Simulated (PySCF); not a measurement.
The PySCF input:
```python
from pyscf import gto, scf, dft

mol = gto.M(
    atom='''
N    -1.11207951    0.18770142   -0.08796653
N    -0.06669695   -0.37241031    0.09662560
O     1.03142941    0.16162027   -0.00757669
''',
    basis='def2-sv(p)',
    spin=2,
    verbose=4,
)

mf = dft.UKS(mol)
mf.xc = 'm062x'
mf.kernel()
```

Question: What does this run give for the nuclear repulsion energy, dipole moment, HOMO energy?

Answer: 
nuclear repulsion energy: 59.5981 Eh
dipole moment: 0.55 D
HOMO energy: -9.38 eV

These values belong to the state on which the SCF converged, which isn't shown to be the lowest.
